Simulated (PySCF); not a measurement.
## Correlation energy of Rn⁺ (radon, charge +1)

[Xe] 4f14 5d10 6s2 6p5, 2P determinant. Computed with PySCF 2.14 in def2-TZVPPD with the def2 core potential (60 electrons) (7s6p4d2f, 59 functions), with a scalar-relativistic core potential. Frozen: nothing; 25 electrons correlated.

| level | correlation energy (mhartree) |
| --- | --- |
| CCSD | -566.74 |
| (T) | -10.31 |
| CCSD(T) | -577.05 |

Diagnostics: T1 = 0.0043, D1 = 0.0240, largest double amplitude 0.027.

Spin-orbit coupling, absent here, splits the open shell strongly.

Cost of the coupled-cluster step: roughly 20 core-seconds, for 25 correlated electrons.

The basis has no tight functions for the innermost shells, so their pair energies are far from complete.

This basis was not built for core-valence correlation, so the inner-shell part is incomplete.
